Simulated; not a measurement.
The nuclear charge of the dubnium ion Db2+ is varied continuously with 103 electrons held in [Rn] 5f14 6d2 7s1. Method: Dirac Kohn-Sham, PBE, spin-unpolarised, spherical densities, finite nucleus; open shells are shared between the two j in proportion to 2j + 1; Fermi nuclear charge, rms radius 5.96 fm (estimated from 0.836 A^(1/3) + 0.57 fm); computed with a radial shooting solver on a logarithmic mesh with Libxc functionals. By the Hellmann-Feynman theorem dE/dZ = E(electron-nucleus)/Z, the electronic potential at the nucleus (averaged over a nucleus of fixed radius).

Z       E (hartree)  E(electron-nucleus)/Z (hartree)   HOMO  e(HOMO) (eV)  <r> HOMO (bohr)
104.5   -39212.9980                         -1005.74  6d5/2       -12.879            2.384
104.75  -39465.0445                         -1010.64  6d5/2       -15.405            2.297
105     -39718.3189                         -1015.56  6d5/2       -18.049            2.222
105.25  -39972.8275                         -1020.51  6d5/2       -20.803            2.156
105.5   -40228.5771                         -1025.49  6d5/2       -23.660            2.097
105.75  -40485.5743                         -1030.49  6d5/2       -26.615            2.044
106     -40743.8261                         -1035.53  6d5/2       -29.664            1.996

The central difference of E at Z = 105 is -1015.566 hartree, to compare with the third column; the second derivative is -19.7 hartree.

Run times: 7 timed runs behind this took 0.23 s of wall time each, on one thread (processor not recorded).
